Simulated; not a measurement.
Gas-phase electronic energies from the program, PBE0-D4/def2-TZVP geometries. CCSD(T)/CBS adds triple-zeta CCSD(T) − MP2 to the extrapolated MP2 energy (def2 sets, frozen cores). DFT in def2-TZVPP. B3LYP here is the variant with VWN-RPA as its local correlation; programs differ in this. Each species was taken in one conformer, which may not be the lowest.

Reaction (redistribution): `[CH3][AlH][B](C)F` + `[SiH3]O[SiH2][SiH3]` → `[CH3][AlH][O][SiH2][SiH3]` + `CB(F)[SiH3]`

`[CH3][AlH][B](C)F`:

Z-matrix (Å, degrees):
```
C
Al 1 1.960
H 1 1.096 2 110.3
H 1 1.092 2 114.1 3 -121.6
H 1 1.096 2 110.3 3 116.8
B 2 2.170 1 123.2 3 123.1
H 2 1.599 1 117.0 3 -58.0
F 6 1.341 2 117.2 1 -88.9
C 6 1.565 2 126.2 1 89.9
H 9 1.094 6 113.6 2 171.9
H 9 1.099 6 108.5 2 -67.8
H 9 1.095 6 111.6 2 47.8
```

`[SiH3]O[SiH2][SiH3]`:

Cartesian coordinates in Å:
```
Si -1.971 0.934 0.046
O -0.384 1.318 0.072
Si 1.151 0.741 0.026
Si 1.197 -1.604 -0.067
H -2.132 -0.545 -0.020
H -2.621 1.445 1.278
H -2.609 1.550 -1.144
H 1.872 1.211 1.240
H 1.840 1.306 -1.166
H 0.509 -2.103 -1.289
H 0.534 -2.199 1.125
H 2.615 -2.056 -0.100
```

`[CH3][AlH][O][SiH2][SiH3]`:

```xyz
14

C     0.205    1.062   -2.078
Al    0.517    1.974   -0.391
O     0.327    1.101    1.048
Si   -0.004   -0.223    1.937
Si   -0.516   -2.061    0.568
H     0.354    1.717   -2.940
H     0.875    0.204   -2.189
H    -0.815    0.668   -2.128
H     0.940    3.489   -0.231
H     1.168   -0.563    2.793
H    -1.157    0.050    2.841
H    -1.704   -1.770   -0.285
H     0.625   -2.381   -0.335
H    -0.815   -3.266    1.390
```

`CB(F)[SiH3]`:

Cartesian coordinates in Å:
```
C -1.314 -0.303 -0.861
B -0.244 0.624 -0.214
F -0.341 1.940 -0.391
Si 1.340 -0.023 0.908
H -1.795 -0.914 -0.088
H -2.082 0.236 -1.419
H -0.827 -1.024 -1.528
H 2.623 0.367 0.259
H 1.333 -1.502 1.073
H 1.306 0.599 2.261
```

(1) Is it downhill or uphill in electronic energy at CCSD(T)/CBS, and by how much? (Best estimate.)

(2) What do these levels give: r2SCAN-D4, PBE0-D4, B3LYP-D4, ωB97M-V, r2SCAN, B3LYP, HF/def2-TZVPP, MP2/def2-TZVPP, CCSD(T)/def2-TZVPP, HF/CBS(def2), MP2/CBS(def2), CCSD/CBS(def2)? (An estimate is asked.)

Largest T1 diagnostic among the species: 0.013.

Answers

(1) The calculation gave: Downhill: ΔE = -0.87 eV.

(2) The program gave: r2SCAN-D4 -0.95, PBE0-D4 -0.90, B3LYP-D4 -0.89, ωB97M-V -0.88, r2SCAN -0.94, B3LYP -0.87, HF/def2-TZVPP -0.77, MP2/def2-TZVPP -0.90, CCSD(T)/def2-TZVPP -0.89, HF/CBS(def2) -0.76, MP2/CBS(def2) -0.88, CCSD/CBS(def2) -0.85 eV.

In def2-TZVPP, CCSD(T) changes the Hartree–Fock value by −0.12 eV (the triples alone add −0.02 eV) and MP2 changes it by −0.13 eV.

Wall-clock times of runs on species here (10 to 14 atoms): PBE0-D4/def2-TZVPP single point (4 runs), 2.6 to 6 s each; B3LYP-D4/def2-TZVPP single point (4 runs), 3.9 to 9.5 s each; B97M-V/def2-TZVPP single point (2 runs), 5.5 to 12 s each; wB97M-V/def2-TZVPP single point (4 runs), 9 to 23 s each; CCSD(T)/def2-TZVPP single point (4 runs), 74 s to 18 min each; PBE0-D4/def2-TZVP relaxation (4 runs), 29 s to 3.7 min each. They ran on 2 to 4 threads of Arm Neoverse V1 or Arm Neoverse V2 (where recorded). Some hosts were shared, and the program was a development build.
